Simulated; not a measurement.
The gradient vanishes at this geometry of [SiF5]− (point group D5h).

```xyz
6

Si     0.0000     0.0000     0.0000
F      1.7925     0.0000     0.0000
F      0.5539     1.7049     0.0000
F     -1.4503     1.0537     0.0000
F     -1.4503    -1.0537     0.0000
F      0.5539    -1.7049     0.0000
```
Charge -1, spin multiplicity 1.

A frequency calculation with PBE/def2-TZVPD, restricted follows. What does it show?

Saddle of order 2, 286i, 286i cm⁻¹. Vibrational wavenumbers (cm⁻¹): 286i, 286i, 210, 210, 484, 508, 508, 563, 584, 584, 641, 641. The lowest imaginary mode moves mainly F4, F5, F6, F3. Stepping along it and relaxing lowers the energy by 630.7 kJ/mol: the bonds are kept, in a shape that is trigonal bipyramidal (that point against this one: F–Si 1.65/1.69 against 1.79 Å; sorted bond angles differing by up to 54°), and the point group is then D3h (minimum).
